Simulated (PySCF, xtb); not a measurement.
Al(F)(Cl)2(OH2) (AlCl2FH2O), SMILES O.[F][Al]([Cl])[Cl] (of its parts, which are bonded in the computed structure), neutral, multiplicity 1.

GFN2-xTB run with xtb at its own geometry gives an orbital gap of 6.99 eV and a dipole moment of 5.60 D.

Coordinates come from a B3LYP-D3(BJ)/def2-SVP optimisation. The structure was generated by enumeration; whether it is a known compound was not checked.

**Question.** What does r2SCAN/def2-TZVP run with PySCF give? (The exact figures need the calculation; the answer reports its results.)

**Answer.** gap 6.72 eV (levels -7.80 and -1.08 eV), dipole 5.08 D.
